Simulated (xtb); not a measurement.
BeCl, charge +2, doublet, geometry from GFN2-xTB of the parent state (such geometries of metal compounds can be far from the true shape) (a state made from the parent by changing its charge; the spin is typed, not shown lowest).

Input for xtb:
```
$ xtb mol.xyz --gfn 0 --chrg 2 --uhf 1 --json

# file mol.xyz
2

Be    -0.00000000    -0.00000000    -1.34550453
Cl     0.00000000     0.00000000     0.31658930
```

What does this run give for the partial charges in atom order, total energy?


```json
{
 "partial_charges_in_atom_order": "Be1 1.19, Cl2 0.81",
 "total_energy": "-0.854848 Ha"
}
```
